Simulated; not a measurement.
One composition, many first guesses: Ge2H5O (charge -1). Multiplicity 1 throughout.

Calculation: PBE0/def2-TZVPD, restricted as run.

```csv
,start,first stationary point,final structure,point group,ΔE (kcal/mol)
A,[OH][GeH2][GeH2-],minimum,same bonds,C1,0.0
B,[OH][GeH-][GeH3],minimum,same bonds,C1,3.5
C,[O-][GeH2][GeH3],minimum,same bonds,Cs,17.3
D,[GeH2-][O][GeH3],minimum,same bonds,Cs,12.0
```

ΔE is the electronic energy of the final structure above the lowest one found. Bonds are judged by distance (1.2 times the sum of covalent radii, 1.32 for bridging hydrogen, 1.5 where pieces are held stiffly; atoms across a flat four-ring of two O, N, S or halogen bridges, and doubly bridged s-block atoms, are not joined). An optimiser finds the nearest stationary point, so a lower structure may exist. Each isomer stands in the conformation that its start led to.
